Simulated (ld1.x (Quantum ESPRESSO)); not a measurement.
protactinium (Pa): what ld1.x (Quantum ESPRESSO) 7.5 does with a changed input

Command:

```bash
ld1.x < Pa.in > Pa.out
```

Input:

```
&input
   title='Pa', zed=91., rel=1, dft='PBE', iswitch=3,
   config='[Rn] 5f2 6d1 7s2 7p0',
   nld=4, rlderiv=4.45, eminld=-2.0, emaxld=5.0, deld=0.02
 /
 &inputp
   pseudotype=2, tm=.true., lloc=2,
   nlcc=.true., rcore=0.90,
   file_pseudopw='Pa.UPF', file_wfcaegen='ae.wfc', file_wfcncgen='nc.wfc', file_beta='beta', file_chi='chi'
 /
4
9S  1  0   2.00   0.00  3.70  3.70  0.0
7P  2  1   0.00   0.00  4.10  4.10  0.0
5F  4  3   2.00   0.00  1.60  1.60  0.0
6D  3  2   1.00   0.00  3.15  3.15  0.0
 &test
   configts(1)='5f2 6d1 7s2 7p0'
 /
```

Output:

```
Program LD1 v.7.5

 %%%%%%%%%%%%%%%%%%%%%%%%%%%%%%%%%%%%%%%%%%%%%%%%%%%%%%%%%%%%%%%%%%%%%%%%%%%%%%
     Error in routine ld1_setup (1):
     no all electron for this ps
 %%%%%%%%%%%%%%%%%%%%%%%%%%%%%%%%%%%%%%%%%%%%%%%%%%%%%%%%%%%%%%%%%%%%%%%%%%%%%%

     stopping ...
```

Problem. This input was made by a single change from one that runs to its end. What was changed?

Solution. The change: label 7S replaced by a shell that config does not hold. The program refuses the input: "ld1_setup: no all electron for this ps".
